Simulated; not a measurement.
Values are calculated unless marked as measured or tabulated.
All-electron atom: the lawrencium ion Lr+ in [Xe] 4f14 5d10 5f14 6s1 6p6 7s2 6f1 (not the ground configuration). Level of theory: scalar-relativistic Kohn-Sham, SOGGA, spin-polarised, spherical densities, finite nucleus; open shells are filled with parallel spins first (spin-orbit coupling, left out, can overturn this in heavy ions); Fermi nuclear charge, rms radius 5.95 fm (estimated from 0.836 A^(1/3) + 0.57 fm) (a radial shooting solver on a logarithmic mesh with Libxc functionals).

Normalised radial functions P(r) = r R(r), r in bohr:

```
   r/bohr * 5f down (the largest magnitude, 1.1, reaches the edge; | marks zero)
 0.001635                             *
 0.002306                             *
 0.003253                             *
 0.004588                             *
 0.006472                             *
 0.009129                             *
  0.01298                             *
  0.01831                             *
  0.02583                             *
  0.03643                             |*
  0.05139                             | *
  0.07249                             |   *
   0.1023                             |       *
   0.1442                             |            *
   0.2035                             |              *
   0.2893                             |       *
   0.4081                     *       |
   0.5756      *                      |
    0.812  *                          |
    1.145        *                    |
    1.616                  *          |
    2.279                        *    |
    3.215                            *|
    4.535                             *
    6.448                             *
    9.095                             *
    12.83                             *
     18.1                             *
    25.53                             *
```

5f down: eigenvalue -30.320 eV, 1 radial node at r = 0.350 bohr, <r> = 0.966 bohr, 90 % of the charge inside 1.52 bohr.

Time and hardware: the run behind this took 0.47 s (wall time) on one thread (processor not recorded).
